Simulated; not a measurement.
The numbers below are computed, except where a source is named.
Species: Bk4+. Configuration: [Rn] 5f7. Level of theory: scalar-relativistic Kohn-Sham, PBE, spin-polarised, spherical densities, finite nucleus; open shells are filled with parallel spins first (spin-orbit coupling, left out, can overturn this in heavy ions); Fermi nuclear charge, rms radius 5.82 fm (estimated from 0.836 A^(1/3) + 0.57 fm) (a radial shooting solver on a logarithmic mesh with Libxc functionals).

Normalised radial functions P(r) = r R(r), r in bohr:

r	6s up	6p down
0.00124	0.0940	0.0039
0.001432	0.1015	0.0050
0.001667	0.1097	0.0063
0.001925	0.1173	0.0079
0.002224	0.1248	0.0098
0.002568	0.1318	0.0123
0.002966	0.1379	0.0153
0.003453	0.1431	0.0193
0.003987	0.1463	0.0240
0.004605	0.1471	0.0297
0.005318	0.1449	0.0366
0.006191	0.1384	0.0454
0.00715	0.1276	0.0553
0.008258	0.1114	0.0670
0.009537	0.0892	0.0804
0.01101	0.0606	0.0955
0.01282	0.0233	0.1129
0.01481	-0.0179	0.1302
0.0171	-0.0633	0.1474
0.01975	-0.1102	0.1628
0.02281	-0.1547	0.1744
0.02655	-0.1930	0.1797
0.03067	-0.2145	0.1748
0.03541	-0.2147	0.1570
0.0409	-0.1877	0.1237
0.04723	-0.1304	0.0736
0.05499	-0.0389	0.0038
0.06351	0.0680	-0.0728
0.07334	0.1773	-0.1497
0.0847	0.2652	-0.2126
0.09782	0.3048	-0.2447
0.1139	0.2696	-0.2282
0.1315	0.1555	-0.1559
0.1519	-0.0210	-0.0338
0.1754	-0.2174	0.1156
0.2026	-0.3716	0.2541
0.2358	-0.4194	0.3378
0.2724	-0.3166	0.3185
0.3145	-0.0810	0.1905
0.3633	0.2212	-0.0219
0.4195	0.4858	-0.2594
0.4884	0.6079	-0.4505
0.564	0.5085	-0.5015
0.6514	0.2082	-0.3905
0.7523	-0.2122	-0.1346
0.8758	-0.6529	0.2228
1.011	-0.9523	0.5560
1.168	-1.0746	0.8084
1.349	-1.0215	0.9361
1.558	-0.8427	0.9306
1.814	-0.5963	0.8068
2.095	-0.3751	0.6250
2.419	-0.2055	0.4312
2.794	-0.0971	0.2636
3.226	-0.0389	0.1410
3.756	-0.0120	0.0615
4.338	-0.0032	0.0234
5.01	-0.0006	0.0073

6s up: eigenvalue -98.921 eV, 5 radial nodes at r = 0.0139, 0.0581, 0.150, 0.327, 0.701 bohr, <r> = 1.29 bohr, 90 % of the charge inside 1.82 bohr. 6p down: eigenvalue -62.644 eV, 4 radial nodes at r = 0.0554, 0.157, 0.358, 0.798 bohr, <r> = 1.59 bohr, 90 % of the charge inside 2.28 bohr.

Cost: the run behind this needed 0.24 s (wall time) on one thread (processor not recorded).
